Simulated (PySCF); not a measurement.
Structure with atom numbers: `[CH2:1]=[CH:2][O:3][CH2:4][CH2:5][CH2:6][CH3:7]`; H(Xn) means a hydrogen on atom n. Ha(C1) is cis to O3; Hb(C1) is trans to O3.

GIAO shifts from PySCF on PBE0-D3(BJ)/def2-SVP geometries (one conformer, non-relativistic, equivalent nuclei averaged), against TMS at the same level and in the same medium; PCM means IEF-PCM chloroform.

Measured (solution, not stated per compound (mostly CDCl3 or CCl4); Pretsch, Buehlmann, Badertscher, Structure Determination of Organic Compounds, 4th ed. (2009)): H(C4) 3.68, H(C5) 1.61, H(C6) 1.39, H(C7) 0.94 ppm.

Problem. Which unscaled values do HF/pcSseg-1, gas; PBE0/pcSseg-1, PCM; WP04/pcSseg-1, PCM; wB97X-D/pcSseg-1, PCM give, and how close are they?

Solution. 
```tsv
atoms	measured	HF/pcSseg-1, gas	PBE0/pcSseg-1, PCM	WP04/pcSseg-1, PCM	wB97X-D/pcSseg-1, PCM
H(C4)	3.68	3.03	3.39	3.35	3.37
H(C5)	1.61	1.47	1.54	1.50	1.53
H(C6)	1.39	0.94	1.17	1.12	1.13
H(C7)	0.94	1.12	1.07	1.03	1.07
```

Mean absolute error for ¹H: HF/pcSseg-1, gas 0.36, PBE0/pcSseg-1, PCM 0.18, WP04/pcSseg-1, PCM 0.20, wB97X-D/pcSseg-1, PCM 0.20 ppm.

Wall times with 19 atoms in the input: HF/pcSseg-1 NMR shielding, 10 s; PBE0/pcSseg-1 NMR shielding, 23 s; WP04/pcSseg-1 NMR shielding, 23 s; wB97X-D/pcSseg-1 NMR shielding, 28 s. They ran on one thread of Arm Neoverse V1 (where recorded). This isn't a like-for-like benchmark. Some hosts were shared with other jobs.
